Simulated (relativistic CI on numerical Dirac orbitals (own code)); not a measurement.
Electric-dipole transitions in Md24+

Calculated at this level of theory: Dirac-Coulomb-Breit CI, orbitals from a KLI potential per configuration, model QED (radiative potential, 1s self-energy scaled to tabulated hydrogen-like ionisation energies), unscaled Slater integrals (own radial code, finite nucleus).

Configurations in the expansion (outside the closed core [Kr] 4d10 4f14): 5s2 5p6 5d9, 5s2 5p6 5d8 5f, 5s2 5p5 5d10, 5s2 5p6 5d8 6s, 5s2 5p6 5d8 5g, 5s 5p6 5d10, 5s2 5p5 5d9 5f, 5s2 5p6 5d8 6p, 5s2 5p6 5d7 5f 6s, 5s2 5p6 5d7 6s 6p, 5s2 5p5 5d9 5g, 5s2 5p6 5d8 6d, 5s 5p6 5d9 5f, 5s2 5p5 5d9 6s, 5s2 5p6 5d7 6s2, 5s2 5p6 5d6 5f 6s2, 5s2 5p6 5d6 5g 6s2, 5s2 5p5 5d7 5f 6s2. Double excitations out of closed p, d and f shells are left out; levels of such configurations are missing from the list, as are those of other unlisted configurations, and high levels can miss mixing partners.

| λ vac (nm) | Lower | Upper | A (s⁻¹) | gf | Branching (%) |
| --- | --- | --- | --- | --- | --- |
| 4.1495 | 5s2 5p6 5d9 2D_5/2 [1] | 5s2 5p5 5d9 6s 2D°_5/2 [179] | 8.32e+11 | 1.29e+00 | 94.1 |
| 4.1509 | 5s2 5p6 5d9 2D_5/2 [1] | 5s2 5p5 5d9 6s 2F°_7/2 [178] | 1.42e+12 | 2.93e+00 | 98.7 |
| 4.8328 | 5s2 5p6 5d9 2D_3/2 [2] | 5s2 5p5 5d10 2P°_1/2 [146] | 6.63e+12 | 4.64e+00 | 100.0 |
| 5.3445 | 5s2 5p6 5d9 2D_5/2 [1] | 5s2 5p6 5d8 6p 2P°_3/2 [122] | 9.39e+11 | 1.61e+00 | 89.2 |
| 5.3535 | 5s2 5p6 5d9 2D_3/2 [2] | 5s2 5p6 5d8 6p 2F°_5/2 [135] | 8.58e+11 | 2.21e+00 | 86.2 |
| 5.3691 | 5s2 5p6 5d9 2D_3/2 [2] | 5s2 5p6 5d8 6p 2P°_1/2 [133] | 8.30e+11 | 7.17e-01 | 88.7 |
| 5.3730 | 5s2 5p6 5d9 2D_3/2 [2] | 5s2 5p6 5d8 6p 2D°_3/2 [132] | 6.21e+11 | 1.07e+00 | 83.7 |
| 5.3758 | 5s2 5p6 5d9 2D_5/2 [1] | 5s2 5p6 5d8 6p 2D°_5/2 [120] | 7.24e+11 | 1.88e+00 | 87.1 |
| 5.4050 | 5s2 5p6 5d9 2D_5/2 [1] | 5s2 5p6 5d8 6p 2D°_5/2 [119] | 6.82e+11 | 1.79e+00 | 86.3 |
| 5.4127 | 5s2 5p6 5d9 2D_5/2 [1] | 5s2 5p6 5d8 6p 2F°_7/2 [117] | 5.01e+11 | 1.76e+00 | 82.5 |
| 5.4256 | 5s2 5p6 5d9 2D_3/2 [2] | 5s2 5p6 5d8 6p 4D°_3/2 [129] | 6.13e+11 | 1.08e+00 | 77.0 |
| 5.8586 | 5s2 5p6 5d9 2D_5/2 [1] | 5s2 5p6 5d8 6p 2F°_7/2 [111] | 3.13e+12 | 1.29e+01 | 99.6 |
| 5.8692 | 5s2 5p6 5d9 2D_5/2 [1] | 5s2 5p6 5d8 6p 2P°_3/2 [110] | 2.84e+12 | 5.87e+00 | 99.3 |
| 5.8961 | 5s2 5p6 5d9 2D_3/2 [2] | 5s2 5p6 5d8 6p 2D°_3/2 [116] | 3.65e+12 | 7.61e+00 | 99.6 |
| 5.9090 | 5s2 5p6 5d9 2D_5/2 [1] | 5s2 5p6 5d8 6p 2D°_5/2 [109] | 2.97e+12 | 9.34e+00 | 99.5 |
| 5.9932 | 5s2 5p6 5d9 2D_3/2 [2] | 5s2 5p6 5d8 6p 4G°_5/2 [114] | 1.75e+12 | 5.65e+00 | 99.2 |
| 6.0219 | 5s2 5p6 5d9 2D_5/2 [1] | 5s2 5p6 5d8 6p 4F°_5/2 [105] | 7.35e+11 | 2.40e+00 | 98.4 |
| 6.0374 | 5s2 5p6 5d9 2D_5/2 [1] | 5s2 5p6 5d8 6p 4G°_7/2 [104] | 3.41e+11 | 1.49e+00 | 96.7 |
| 6.1393 | 5s2 5p6 5d9 2D_3/2 [2] | 5s2 5p6 5d8 5f 2F°_5/2 [113] | 5.71e+12 | 1.94e+01 | 99.7 |
| 6.1491 | 5s2 5p6 5d9 2D_5/2 [1] | 5s2 5p6 5d8 5f 2F°_7/2 [103] | 3.20e+12 | 1.45e+01 | 100.0 |
| 6.1493 | 5s2 5p6 5d9 2D_5/2 [1] | 5s2 5p6 5d8 5f 2P°_3/2 [102] | 4.88e+12 | 1.11e+01 | 100.0 |
| 6.1538 | 5s2 5p6 5d9 2D_5/2 [1] | 5s2 5p6 5d8 5f 2F°_7/2 [101] | 1.44e+12 | 6.54e+00 | 100.0 |
| 6.2038 | 5s2 5p6 5d9 2D_5/2 [1] | 5s2 5p6 5d8 5f 2D°_5/2 [99] | 3.72e+12 | 1.29e+01 | 100.0 |
| 6.2749 | 5s2 5p6 5d9 2D_3/2 [2] | 5s2 5p6 5d8 5f 2D°_3/2 [112] | 3.96e+12 | 9.35e+00 | 99.6 |
| 6.8275 | 5s2 5p6 5d9 2D_3/2 [2] | 5s2 5p6 5d8 5f 2P°_1/2 [100] | 2.33e+12 | 3.26e+00 | 100.0 |
| 7.4582 | 5s2 5p6 5d9 2D_3/2 [2] | 5s2 5p6 5d8 5f 2D°_3/2 [81] | 1.94e+11 | 6.46e-01 | 98.1 |
| 7.5717 | 5s2 5p6 5d9 2D_3/2 [2] | 5s2 5p6 5d8 5f 2F°_5/2 [80] | 1.36e+11 | 7.01e-01 | 90.9 |
| 7.5774 | 5s2 5p6 5d9 2D_5/2 [1] | 5s2 5p6 5d8 5f 4F°_5/2 [33] | 1.49e+11 | 7.70e-01 | 99.8 |
| 7.6079 | 5s2 5p6 5d9 2D_5/2 [1] | 5s2 5p6 5d8 5f 4G°_7/2 [32] | 1.35e+11 | 9.37e-01 | 100.0 |
| 8.1906 | 5s2 5p6 5d8 5f 4F°_7/2 [5] | 5s2 5p5 5d9 5f 4D_5/2 [189] | 1.99e+11 | 1.20e+00 | 48.4 |
| 8.4067 | 5s2 5p6 5d8 5f 2I°_13/2 [8] | 5s2 5p5 5d9 5f 4I_13/2 [181] | 8.32e+10 | 1.23e+00 | 51.8 |
| 8.9674 | 5s2 5p6 5d8 5f 4I°_15/2 [15] | 5s2 5p6 5d8 6d 4H_13/2 [155] | 1.87e+11 | 3.15e+00 | 51.4 |
| 8.9994 | 5s2 5p6 5d8 5f 4H°_13/2 [20] | 5s2 5p6 5d8 6d 4G_11/2 [158] | 1.56e+11 | 2.27e+00 | 44.2 |
| 9.2623 | 5s2 5p6 5d8 5f 2I°_13/2 [8] | 5s2 5p6 5d8 6d 2H_11/2 [149] | 1.60e+11 | 2.47e+00 | 29.6 |
| 9.2869 | 5s2 5p6 5d8 5f 4H°_11/2 [12] | 5s2 5p6 5d8 6d 4G_9/2 [150] | 1.11e+11 | 1.44e+00 | 20.5 |
| 12.706 | 5s2 5p6 5d8 6p 2G°_9/2 [84] | 5s2 5p6 5d8 6d 2H_11/2 [149] | 3.12e+11 | 9.05e+00 | 57.8 |
| 15.755 | 5s2 5p6 5d8 6s 4F_9/2 [7] | 5s2 5p6 5d8 6p 4F°_9/2 [118] | 6.81e+10 | 2.53e+00 | 61.6 |
| 15.771 | 5s2 5p6 5d8 6s 2D_5/2 [13] | 5s2 5p6 5d8 6p 2F°_7/2 [123] | 8.43e+10 | 2.52e+00 | 49.8 |
| 16.026 | 5s2 5p6 5d8 6s 4F_9/2 [7] | 5s2 5p6 5d8 6p 4G°_11/2 [115] | 1.10e+11 | 5.06e+00 | 100.0 |
| 16.057 | 5s2 5p6 5d8 6s 4F_7/2 [38] | 5s2 5p6 5d8 6p 4G°_9/2 [127] | 1.07e+11 | 4.14e+00 | 98.7 |
| 16.103 | 5s2 5p6 5d8 6s 2F_7/2 [11] | 5s2 5p6 5d8 6p 2D°_5/2 [119] | 9.97e+10 | 2.33e+00 | 12.6 |
| 16.135 | 5s2 5p6 5d8 6s 2F_7/2 [11] | 5s2 5p6 5d8 6p 4F°_9/2 [118] | 4.22e+10 | 1.65e+00 | 38.2 |
| 16.172 | 5s2 5p6 5d8 6s 2F_7/2 [11] | 5s2 5p6 5d8 6p 2F°_7/2 [117] | 6.13e+10 | 1.92e+00 | 10.1 |
| 16.216 | 5s2 5p6 5d8 6s 2G_9/2 [54] | 5s2 5p6 5d8 6p 2H°_11/2 [134] | 1.06e+11 | 5.01e+00 | 99.9 |
| 19.300 | 5s2 5p6 5d8 6p 4G°_11/2 [115] | 5s2 5p6 5d8 6d 4H_13/2 [155] | 1.37e+11 | 1.07e+01 | 37.7 |

Terms are leading LS components. Brackets give the number of a level in order of energy, since labels repeat. The list gives strong lines, with weight on those to low levels, without lines whose two gauges differ by over a factor of 2.5, among the lowest 200 of 3147 levels, so that lines to higher ones, which can be the strongest, are missing. Levels whose partners in the same complex of configurations lie outside the list can be far off, and so can their lines. Rates are taken at the computed energies, electric ones in the length gauge.

At this charge energies of transitions that change n are usually good to better than 1 %, and those within a shell (Δn = 0) to a few per cent.

LS names give the leading component of a level, which can be under half, so a name can repeat, a term be missing and a line seem to break the LS rules.

Cost: the run behind this took 2.8 s of wall time on one thread of Arm Neoverse V2. The host was shared, so the time is rough.
